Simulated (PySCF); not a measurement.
Compound: C₉H₇NSi.
Bonds: N1–C2 (triple), C2–C3, C3–C4 (double), C4–C5, C5–C6 (aromatic), C6–C7 (aromatic), C7–C8 (aromatic), C8–C9 (aromatic), C9–C10 (aromatic), C10–Si11, C3–Si11, C5–C10 (aromatic). Hydrogens: H12 on C4; H13 on C6; H14 on C7; H15 on C8; H16 on C9; H17, H18 on Si11.

All values: PBE0/pcSseg-1 (PySCF, non-relativistic), on one gas-phase PBE0-D3(BJ)/def2-SVP geometry that isn't relaxed in the solvent. The solvent is an IEF-PCM continuum (van der Waals radii × 1.2). Specific hydrogen bonds and non-electrostatic terms are outside this model.

Gas phase at PBE0/pcSseg-1: HOMO -7.15 eV, LUMO -2.45 eV, dipole 5.63 D.

Problem. What does the continuum do to the energy, the frontier levels and the dipole at PBE0/pcSseg-1 in dichloromethane and methanol?

Solution. 
```csv
solvent,ε,E(solvent) − E(gas) (kcal/mol),polarisation term (kcal/mol),distortion of the solute (kcal/mol),HOMO (eV),LUMO (eV),dipole (D)
dichloromethane,8.93,-6.74,-8.05,1.31,-7.06,-2.34,7.28
methanol,32.61,-7.75,-9.48,1.73,-7.05,-2.34,7.51
```

Polarisation term: ½ Σ q·V over the induced surface charges. Distortion: the rise of the solute's own energy as its density leaves the gas-phase optimum. From dichloromethane to methanol the lowering changes by a factor 1.15, Onsager's factor (ε − 1)/(2ε + 1) by 1.14 and ε itself by 3.7.

Problem. Which radius a makes the point-dipole formula ΔE = −[(ε − 1)/(2ε + 1)]·μ²/a³ give the value in methanol, with the gas-phase dipole?

Solution. μ = 2.217 au and |ΔE| = 0.01235 Eh give a = 3.04 Å; the farthest nucleus lies 4.82 Å from the centroid of the nuclei, so such a sphere wouldn't even hold the nuclei. The formula assumes a rigid point dipole at the centre of a sphere.

Problem. Which Hirshfeld charges (PBE0/pcSseg-1) respond most in dichloromethane (means over atoms taken as equivalent)?

Solution. 
```tsv
atoms	environment	gas (e)	solvent (e)	change
N1	nitrile nitrogen	-0.228	-0.287	-0.059
H12	vinylic hydrogen	+0.065	+0.077	+0.012
C4	alkene CH carbon	-0.006	+0.005	+0.011
H13	aromatic hydrogen	+0.056	+0.065	+0.009
C2	nitrile carbon	+0.063	+0.072	+0.009
H16	aromatic hydrogen	+0.054	+0.062	+0.008
H15	aromatic hydrogen	+0.056	+0.063	+0.007
H14	aromatic hydrogen	+0.057	+0.064	+0.007
C3	fully substituted alkene carbon	-0.086	-0.093	-0.007
C5	substituted aromatic carbon	-0.004	-0.008	-0.004
Si11	SiH2 silicon	+0.348	+0.351	+0.003
C10	substituted aromatic carbon	-0.092	-0.094	-0.002
```

Run times: 3 timed runs behind this (PBE0/pcSseg-1 NMR shielding; inputs of 18 atoms) took 35 to 41 s of wall time each, on one thread of Arm Neoverse V2. The hosts were shared, so the times are rough.
